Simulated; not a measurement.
The seaborgium ion Sg6+, 100 electrons, occupied as [Rn] 5f14 (the NIST ground configuration).

Method: scalar-relativistic Kohn-Sham, LDA (Slater exchange, Perdew-Wang correlation), spin-unpolarised, spherical densities, finite nucleus; Fermi nuclear charge, rms radius 5.97 fm (estimated from 0.836 A^(1/3) + 0.57 fm); computed with a radial shooting solver on a logarithmic mesh with Libxc functionals.

Energy parts (eV):
part                       energy
total                 -1100108.20
kinetic                1393117.52
electron-nucleus      -2869210.35
Hartree                 392122.39
exchange-correlation    -16137.75

Orbitals (lengths in bohr, moments of r in powers of bohr; r(max) is where P^2 peaks):
orbital,occ.,eigenvalue (eV),r(max),<1/r>
1s,2,-165652.7,0.006082,163.0
2s,2,-32892.51,0.03816,38.53
2p,6,-25667.94,0.03433,29.09
3s,2,-8722.149,0.1095,13.92
3p,6,-6776.854,0.1162,11.34
3d,10,-5450.203,0.09576,10.31
4s,2,-2455.790,0.2425,6.106
4p,6,-1824.478,0.2668,5.112
4d,10,-1319.264,0.2693,4.595
4f,14,-828.3022,0.2281,4.249
5s,2,-648.8620,0.4872,2.870
5p,6,-441.7071,0.5514,2.393
5d,10,-262.9790,0.6103,2.025
6s,2,-159.9935,0.9953,1.256
6p,6,-107.9887,1.203,0.9872
5f,14,-99.2684,0.7028,1.535

The highest occupied level is 5f at -99.268 eV. Summed over all electrons, <r^2> = 37.01 bohr^2, which gives a Langevin (diamagnetic) susceptibility term of -29.3 x 10^-6 cm^3/mol. The electron density at the nucleus is 2.33e+07 e/bohr^3 (large components only). The density falls to 0.001 e/bohr^3 at r = 2.78 bohr.

Time and hardware: the calculation behind this needed 2 s (wall time) on one thread (processor not recorded).
